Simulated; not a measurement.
The same molecule with X = B, Ga, In. PBE0-D4/def2-TZVP geometries, multiplicity 1. Each molecule was computed in one conformer, which needn't be the lowest.

Elements past krypton have def2 core potentials. Scalar relativity is left out up to krypton.

| X | molecule | mean X–Cl bond length / Å | mean X–H bond length / Å | mean X–N bond length / Å | HOMO–LUMO gap (PBE/def2-TZVPP) / eV | LUMO energy (ωB97M-V/def2-TZVPP) / eV | HOMO–LUMO gap (B3LYP/def2-TZVPP) / eV |
| --- | --- | --- | --- | --- | --- | --- | --- |
| B | `CCN(C)BCl` | 1.773 | 1.192 | 1.385 | 5.42 | 2.05 | 7.16 |
| Ga | `CC[N](C)[GaH][Cl]` | 2.151 | 1.548 | 1.807 | 3.89 | 0.89 | 5.39 |

Task: Give the row for X = In, `CC[N](C)[InH][Cl]`. (Estimate.)

Result: the program gave:
```json
{"X": "In", "molecule": "`CC[N](C)[InH][Cl]`", "mean X–Cl bond length / Å": "2.340", "mean X–H bond length / Å": "1.693", "mean X–N bond length / Å": "1.997", "HOMO–LUMO gap (PBE/def2-TZVPP) / eV": "3.29", "LUMO energy (ωB97M-V/def2-TZVPP) / eV": "0.21", "HOMO–LUMO gap (B3LYP/def2-TZVPP) / eV": "4.70"}
```

From B to In the mean X–Cl bond length rises at each step, by 0.567 Å in all; the mean X–H bond length rises at each step, by 0.501 Å in all; the mean X–N bond length rises at each step, by 0.612 Å in all; the HOMO–LUMO gap (PBE/def2-TZVPP) falls at each step, by 2.13 eV in all; the LUMO energy (ωB97M-V/def2-TZVPP) falls at each step, by 1.84 eV in all; the HOMO–LUMO gap (B3LYP/def2-TZVPP) falls at each step, by 2.46 eV in all. Bonds lengthen as the atom grows down the group.

B3LYP here is the variant with VWN-RPA as its local correlation; programs differ in this.

Positive LUMOs are unbound, so they and the gaps depend on the basis.

Wall times of runs on species here (15 atoms): PBE0-D4/def2-TZVPP single point (3 runs), 11 to 20 s each; wB97M-V/def2-TZVPP single point (3 runs), 15 to 24 s each; PBE0-D4/def2-TZVP relaxation (3 runs), 33 to 52 s each. They ran on one NVIDIA H100 GPU, with 2 threads of AMD EPYC 7R13. The hosts and some GPUs were shared, and the program was a development build.
